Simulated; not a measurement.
Isoelectronic series with 81 electrons, all held in the configuration [Hg] 6p1, which need not be the ground one along the series. Method: scalar-relativistic Kohn-Sham, SCAN, spin-polarised, spherical densities, finite nucleus; open shells are filled with parallel spins first (spin-orbit coupling, left out, can overturn this in heavy ions); meta-GGA in the generalised Kohn-Sham scheme; Fermi nuclear charge, rms radius of each element as measured or else 0.836 A^(1/3) + 0.57 fm; computed with a radial shooting solver on a logarithmic mesh with Libxc functionals. Total energies (hartree) and orbital eigenvalues (eV):

| ion | E (hartree) | 6p up | 6s down | 6s up | 5d down |
|---|---|---|---|---|---|
| Tl | -20243.7924 | -2.7666 | -9.6814 | -10.2358 | -15.7349 |
| Bi2+ | -21526.7185 | -19.7586 | -30.7361 | -31.3709 | -45.1037 |
| At4+ | -22859.9860 | -42.6840 | -57.7024 | -58.5233 | -82.0870 |
| Ac8+ | -25681.1519 | -102.2270 | -126.0283 | -127.2420 | -174.2321 |
| Pa10+ | -27171.6485 | -138.1441 | -166.8338 | -168.2470 | -228.5029 |
| Np12+ | -28717.1142 | -177.9264 | -211.9155 | -213.5292 | -287.9333 |
| Am14+ | -30318.4419 | -221.4773 | -261.2299 | -263.0450 | -352.3898 |
| Bk16+ | -31979.4658 | -268.7301 | -314.7945 | -316.8115 | -421.7736 |

Estimate the row of Fr6+.

Answer. E (hartree) -24244.1478; 6p up -70.3254; 6s down -89.5896; 6s up -90.6054; 5d down -125.3209.

Time and hardware: 9 timed runs behind this took 0.25 to 2.9 s of wall time each (median 0.26 s), on one thread of Arm Neoverse V2. The hosts were shared with other jobs.
